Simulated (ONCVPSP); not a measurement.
## Building the ONCV potential for Al (Z = 13) (LDA (Perdew-Wang 92), scalar-relativistic).

The input file (ONCVPSP 4.0.1):

```
# ATOM AND REFERENCE CONFIGURATION
# atsym  z   nc   nv     iexc    psfile
  Al 13.00    3    2  -001012      upf
#
#   n    l    f
    1    0    2.00
    2    0    2.00
    2    1    6.00
    3    0    1.75
    3    1    1.25
#
# PSEUDOPOTENTIAL AND OPTIMIZATION
# lmax
    1
#
#   l,   rc,      ep,       ncon, nbas, qcut
    0    1.80    0.00    4    7    4.20
    1    2.25    0.00    4    7    4.20
#
# LOCAL POTENTIAL
# lloc, lpopt,  rc(5),   dvloc0
    0    5    1.80    0.00
#
# VANDERBILT-KLEINMAN-BYLANDER PROJECTORs
# l, nproj, debl
    0    0    0.50
    1    1    2.30
#
# MODEL CORE CHARGE
# icmod, fcfact, rcfact
    3    3.50    1.75
#
# LOG DERIVATIVE ANALYSIS
# epsh1, epsh2, depsh
   -2.00    5.00    0.02
#
# OUTPUT GRID
# rlmax, drl
    6.00    0.01
#
# TEST CONFIGURATIONS
# ncnf
    4
# nvcnf
#   n    l    f
    2
    3    0    2.00
    3    1    1.00
#
    2
    3    0    2.00
    3    1    0.00
#
    2
    3    0    1.00
    3    1    0.00
#
    2
    3    0    1.00
    3    1    2.00
#
```

Command:

```bash
oncvpsp.x < Al.dat > Al.out
```

Output (shortened: citation, most of the input echo, consistency checks and plot data are left out):

```
ONCVPSP  (Optimized Norm-Conservinng Vanderbilt PSeudopotential)
scalar-relativistic version 4.0.1

#   n    l    f        energy (Ha)
    1    0    2.00    -5.5299427E+01
    2    0    2.00    -3.9679319E+00
    2    1    6.00    -2.5792368E+00
    3    0    1.75    -2.9592893E-01
    3    1    1.25    -1.0841558E-01

Reference configufation results
  iterations    24
  all-electron total energy (Ha)   -2.41719400D+02

Begin loop to  construct optimized pseudo wave functions
and semi-local pseudopoentials for all angular momenta

Calculating optimized projector #   1

 for l=   0

    Fraction of norm inside rc  0.244632
    Optimizing pswf for qcut=   4.20 a_B^-1,  ecut=   8.83 Ha
    Residual kinetic energy error=  2.77D-05 Ha

    Energy error per electron        Cutoff
         Ha          eV             Ha
         0.01000     0.27211        3.77
         0.00100     0.02721        6.13
         0.00010     0.00272        7.86
         0.00001     0.00027       13.29

Calculating optimized projector #   1

 for l=   1

    Fraction of norm inside rc  0.228934
    Optimizing pswf for qcut=   4.21 a_B^-1,  ecut=   8.85 Ha
    Residual kinetic energy error=  2.88D-06 Ha

    Energy error per electron        Cutoff
         Ha          eV             Ha
         0.01000     0.27211        1.30
         0.00100     0.02721        2.25
         0.00010     0.00272        5.35
         0.00001     0.00027        7.79

Construct Vanderbilt / Kleinmman-Bylander projectors

Model core correction analysis
  based on d2Exc/dn_idn_j

d2excae - all-electron derivatives

   -3.567409D-02   -2.714954D-02
   -2.715087D-02   -2.748286D-02

d2excps - pseudofunction derivatives with no core correction

   -4.175732D-02   -2.998447D-02
   -2.998918D-02   -2.879806D-02

rms 2nd derivative error    3.702307E-03

rmatch, rhocmatch    1.4115    0.3370

Teter function model core charge with specified parameters

d2excps - pseudofunction derivatives with core correction

   -3.231967D-02   -2.511625D-02
   -2.511495D-02   -2.615344D-02

rms 2nd derivative error    2.307525E-03

Pseudoatom total energy   -1.947569

Diagnostic tests using Vanderbilt-Kleinman-Bylander pseudopotentials
  1 or more projectors used as specified by nproj input data

   l    rcore       rmatch      e in        delta e   norm test  slope test

   0   1.8038316   1.8585998  -0.2959289  -0.0000008   1.0000007   0.9999933

   1   2.2507190   2.3190557  -0.1084156   0.0000002   1.0000019   0.9999967

 Testing for bound ghosts
   n   l    E NL Schr. Eq   E Basis Diag.   E Cutoff

   2   1       -0.108415       -0.094928     30.10

 Testing for highly-localized positive-energy ghosts
       l    <radius>/rc     E Basis Diag.   E Cutoff

Test configuration 0

   n   l     f        eae           eps        diff
   1   0  2.0000  -55.29942725
   2   0  2.0000   -3.96793191
   2   1  6.0000   -2.57923683
   3   0  1.7500   -0.29592893   -0.29592970   -7.64D-07
   3   1  1.2500   -0.10841558   -0.10841536    2.20D-07

    Total energies and differences
      AE_ref= -2.41719400D+02  AE_tst= -2.41719400D+02  dif=  0.00D+00
      PS_ref= -1.94756894D+00  PS_tst= -1.94756894D+00  dif=  8.88D-16
      PSP excitation error= -8.88D-16

Test configuration 1

   n   l     f        eae           eps        diff
   1   0  2.0000  -55.28193956
   2   0  2.0000   -3.95085762
   2   1  6.0000   -2.56228932
   3   0  2.0000   -0.28775247   -0.28766386    8.86D-05
   3   1  1.0000   -0.10230788   -0.10229219    1.57D-05

    Total energies and differences
      AE_ref= -2.41719400D+02  AE_tst= -2.41766020D+02  dif= -4.66D-02
      PS_ref= -1.94756894D+00  PS_tst= -1.99418146D+00  dif= -4.66D-02
      PSP excitation error= -7.95D-06

Test configuration 2

   n   l     f        eae           eps        diff
   1   0  2.0000  -55.59509056
   2   0  2.0000   -4.25826699
   2   1  6.0000   -2.87010140
   3   0  2.0000   -0.54817653   -0.54908042   -9.04D-04

    Total energies and differences
      AE_ref= -2.41719400D+02  AE_tst= -2.41551372D+02  dif=  1.68D-01
      PS_ref= -1.94756894D+00  PS_tst= -1.77928279D+00  dif=  1.68D-01
      PSP excitation error= -2.59D-04

Test configuration 3

   n   l     f        eae           eps        diff
   1   0  2.0000  -56.06049498
   2   0  2.0000   -4.70961759
   2   1  6.0000   -3.32137754
   3   0  1.0000   -0.87938017   -0.88629394   -6.91D-03

    Total energies and differences
      AE_ref= -2.41719400D+02  AE_tst= -2.40839522D+02  dif=  8.80D-01
      PS_ref= -1.94756894D+00  PS_tst= -1.06416630D+00  dif=  8.83D-01
      PSP excitation error= -3.52D-03

Test configuration 4

   n   l     f        eae           eps        diff
   1   0  2.0000  -55.34897555
   2   0  2.0000   -4.01642083
   2   1  6.0000   -2.62730943
   3   0  1.0000   -0.31838364   -0.31864218   -2.59D-04
   3   1  2.0000   -0.12515740   -0.12520047   -4.31D-05

    Total energies and differences
      AE_ref= -2.41719400D+02  AE_tst= -2.41576580D+02  dif=  1.43D-01
      PS_ref= -1.94756894D+00  PS_tst= -1.80466463D+00  dif=  1.43D-01
      PSP excitation error= -8.45D-05
```

The run took about 1.8 s on one core of a shared server CPU.
